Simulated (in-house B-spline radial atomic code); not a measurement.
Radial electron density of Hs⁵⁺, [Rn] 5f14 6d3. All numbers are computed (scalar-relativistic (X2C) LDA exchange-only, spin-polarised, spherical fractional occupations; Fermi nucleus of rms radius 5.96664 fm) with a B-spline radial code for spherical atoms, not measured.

One-electron X2C: radii and densities carry no picture-change correction, so inner-shell <1/r> comes out high (for 1s by about 2 % at Z = 33, 5 % at 54, 10 % at 75, 30 % at 118) and <r> low.

Columns: r (bohr), 4πr²n(r) (electrons per bohr), bar.

```
0.000185    19.13 ####
0.000231    24.45 #####
0.000288    30.76 ######
0.000359    38.28 ########
0.000448    47.24 #########
0.000559    57.78 ###########
0.000697    69.99 ##############
0.000869    83.96 #################
 0.00108    99.39 ####################
 0.00135    116.6 #######################
 0.00169    134.9 ###########################
  0.0021    152.3 ##############################
 0.00262    168.5 #################################
 0.00327    181.3 ####################################
 0.00408    188.5 #####################################
 0.00509    188.5 #####################################
 0.00635    180.5 ####################################
 0.00792    166.3 #################################
 0.00988    150.8 ##############################
  0.0123    141.7 ############################
  0.0154    147.1 #############################
  0.0192    169.6 #################################
  0.0239      201 ########################################
  0.0298    222.9 ############################################
  0.0372    217.9 ###########################################
  0.0464      191 ######################################
  0.0578      174 ##################################
  0.0721    191.9 ######################################
    0.09    219.6 ###########################################
   0.112    206.2 #########################################
    0.14    160.5 ################################
   0.175    149.6 ##############################
   0.218    169.4 #################################
   0.272    147.6 #############################
   0.339     91.4 ##################
   0.422    66.28 #############
   0.527    67.63 #############
   0.657    57.43 ###########
    0.82    38.76 ########
    1.02     25.1 #####
    1.28    15.07 ###
    1.59    7.711 ##
    1.98    3.078 #
    2.47   0.9282 
    3.09    0.189 
    3.85  0.02301 
     4.8 0.001331 
    5.99 2.932e-05
```

On this grid the curve has 5 maxima, near 0.00408, 0.0298, 0.09, 0.218, 0.527 bohr.

The 5f down radial function P(r) = rR(r), positive near the nucleus:

```
r (bohr)         P
  0.0154  0.002125
  0.0239  0.009187
  0.0372    0.0364
  0.0578    0.1232
    0.09    0.3325
    0.14    0.6253
   0.218    0.6213
   0.339   -0.1244
   0.527    -1.073
    0.82    -1.141
    1.28   -0.5542
    1.98   -0.1323
    3.09  -0.01127
```

Cost: the run behind this took 0.71 s of wall time on one thread (processor not recorded).
